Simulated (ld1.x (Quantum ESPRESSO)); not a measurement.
## Transferability test, TM potential for zirconium

ld1.x (Quantum ESPRESSO) 7.5 input, shortened:

```
&input
   title='Zr', zed=40., rel=1, dft='PBE', iswitch=3,
   config='[Kr] 4d2 5s1.75 5p0.25'
 /
 &inputp
   pseudotype=2, tm=.true., lloc=-2, rcloc=2.15,
   nlcc=.true., new_core_ps=.true., rcore=1.65
 /
3
5S  1  0   1.75   0.00  2.65  2.65  0.0
4P  2  1   6.00   0.00  1.60  1.60  0.0
4D  3  2   2.00   0.00  2.15  2.15  0.0
 &test
   configts(1)='4p6 4d2 5s1.75 5p0.25'
 /
```

Occupied shells without a wave of their own: 5p. They enter only through the test configuration that unscreens the potential, and ld1.x also counts them in the model core charge.

Energies are relative to the spin-unpolarised reference configuration 4p6 4d2 5s1.75 5p0.25; without spin polarisation the order of configurations can differ from experiment. Not all tests gave a result: 1 of 7 tests not solved or not reliable. Left out of the table: 4p5 4d2 5s2 5p0 (solver errors, printed error -63.7 eV).

ld1.x takes every shell without a wave as core, so the model core holds the 5p electrons as well and exchange and correlation see them twice. This cancels in the reference configuration, but the file is broken for other ones, and its errors say nothing about a proper core correction.

```json
{"valence configuration": "4p6 4d2 5s2 5p0", "charge": "0", "ΔE all-electron (eV)": "-0.747", "error AE − PS (meV)": "+7.8"}
{"valence configuration": "4p6 4d2 5s1 5p0", "charge": "+1", "ΔE all-electron (eV)": "6.390", "error AE − PS (meV)": "-3.3"}
{"valence configuration": "4p6 4d2 5s0 5p0", "charge": "+2", "ΔE all-electron (eV)": "19.331", "error AE − PS (meV)": "-96"}
{"valence configuration": "4p6 4d0 5s0 5p0", "charge": "+4", "ΔE all-electron (eV)": "76.176", "error AE − PS (meV)": "-105"}
{"valence configuration": "4p6 4d2 5s1.5 5p0", "charge": "+0.5", "ΔE all-electron (eV)": "2.133", "error AE − PS (meV)": "+5.1"}
{"valence configuration": "4p6 4d2.5 5s1.5 5p0", "charge": "0", "ΔE all-electron (eV)": "-0.233", "error AE − PS (meV)": "+8.0"}
```

Note: ghost state, extra bound levels that the all-electron valence spectrum of the same l lacks: s at -2.10 eV. A true bound ghost makes a file unfit for plane-wave use.

Cost: the calculation behind this needed 1.3 s of wall time on one thread (processor not recorded).
